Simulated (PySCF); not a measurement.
Screening by computed properties: pick the candidate that meets the target.

Species are written as SMILES; each is one conformer at its optimised geometry, gas phase, non-relativistic unless stated. Electronic properties by PySCF.

Dipoles, sizes and rotational constants follow the conformer. The torsions of the flexible species, by atom-mapped SMILES:
- `[O:1]=[CH:2][O:3][C:4]1=[CH:5][SiH2:6][CH:7]=[CH:8]1`: O1–C2–O3–C4 0°, C2–O3–C4–C5 0°
- `[CH3:1][O:2][CH2:3][O:4][CH2:5][C:6]([CH3:7])=[O:8]`: C1–O2–C3–O4 -67°, O2–C3–O4–C5 -66°, C3–O4–C5–C6 172°, O4–C5–C6–C7 4°
- `[F:1][CH:2]([F:3])[C:4]1=[CH:5][CH:6]=[CH:7][CH2:8][SiH+:9]1`: F1–C2–C4–C5 -161°

The conformers of `CO[C@@H]1OC[C@@H](C)O1`, `CCC1OCOCO1` and `OCC1COCOC1` aren't listed.

Task: Wanted: dipole moment below 2.2 D (PBE0/def2-SVPD) and lowest triplet excitation (Tamm–Dancoff) below 2 eV (TDA PBE0/def2-SVPD), at GFN2-xTB geometries. Which candidate meets both?
A. `C[SiH]1C(=O)C=CC1=O`
B. `COCOCC(C)=O`
C. `O=COC1=C[SiH2]C=C1`
D. `FC(C)(F)F`

Result: A. Computed values:
| species | dipole moment | lowest triplet excitation (Tamm–Dancoff) |
| --- | --- | --- |
| C[SiH]1C(=O)C=CC1=O | 1.24 D | 1.74 eV |
| O=COC1=C[SiH2]C=C1 | 2.03 D | 2.69 eV |
| FC(C)(F)F | 2.43 D | 10.34 eV |
| COCOCC(C)=O | 3.16 D | 3.82 eV |

Task: Wanted: lowest singlet excitation between 6 eV and 7.5 eV (TDDFT PBE0/def2-SVPD) and HOMO–LUMO gap below 8.3 eV (PBE0/def2-SVPD), at GFN2-xTB geometries. Which candidate meets both?
A. `CC(F)(F)F`
B. `OCC1COCOC1`
C. `CCC1OCOCO1`
D. `C[SiH]1C(=O)C=CC1=O`
E. `O=COC1=C[SiH2]C=C1`
F. `FC(C1=CC=CC[SiH+]1)F`
G. `[C@@H]1(C)CO[C@H](O1)OC`

Result: B. Computed values:
```
                species  lowest singlet excitation  HOMO–LUMO gap
    C[SiH]1C(=O)C=CC1=O                    2.19 eV        3.85 eV
   FC(C1=CC=CC[SiH+]1)F                    3.32 eV        4.05 eV
     O=COC1=C[SiH2]C=C1                    4.34 eV        5.19 eV
             OCC1COCOC1                    7.02 eV        8.20 eV
[C@@H]1(C)CO[C@H](O1)OC                    7.25 eV        8.36 eV
             CCC1OCOCO1                    7.80 eV        8.86 eV
              CC(F)(F)F                   10.56 eV       11.80 eV
```

Task: Wanted: smallest rotational constant above 1 GHz (GFN2-xTB) and electronic spatial extent ⟨r²⟩ about the centre of nuclear charge below 1350 bohr² (PBE0/def2-SVPD), at GFN2-xTB geometries. Which candidate meets both?
A. `FC(F)C1=CC=CC[SiH+]1`
B. `COCOCC(C)=O`
C. `C[SiH]1C(=O)C=CC1=O`
D. `O=COC1C=C[SiH2]C=1`

Result: C. Computed values:
```csv
species,smallest rotational constant,electronic spatial extent ⟨r²⟩ about the centre of nuclear charge
FC(F)C1=CC=CC[SiH+]1,0.782 GHz,1405 bohr²
O=COC1C=C[SiH2]C=1,0.892 GHz,1233 bohr²
COCOCC(C)=O,0.956 GHz,1294 bohr²
C[SiH]1C(=O)C=CC1=O,1.077 GHz,1089 bohr²
```

Task: Wanted: static isotropic polarisability below 73 au (PBE0/def2-SVPD) and HOMO energy below -10 eV (PBE0/def2-SVPD), at GFN2-xTB geometries. Which candidate meets both?
A. `C1C[SiH+]C(C(F)F)=CC=1`
B. `CC(F)(F)F`
C. `[SiH2]1C=CC(=C1)OC=O`
D. `COCOCC(C)=O`
E. `CO[C@@H]1OC[C@@H](C)O1`

Result: B. Computed values:
| species | static isotropic polarisability | HOMO energy |
| --- | --- | --- |
| CC(F)(F)F | 29.2 au | -11.11 eV |
| CO[C@@H]1OC[C@@H](C)O1 | 71.4 au | -7.64 eV |
| COCOCC(C)=O | 73.8 au | -7.41 eV |
| [SiH2]1C=CC(=C1)OC=O | 88.4 au | -6.94 eV |
| C1C[SiH+]C(C(F)F)=CC=1 | 91.4 au | -12.23 eV |

Run times: 8 timed runs behind this (TDDFT PBE0/def2-SVPD; inputs of 8 to 18 atoms) needed 11 s to 1.8 min of wall time each (median 74 s), on one thread of various AMD EPYC, Arm Neoverse and Intel Xeon processors (where recorded). Some hosts were shared with other jobs.
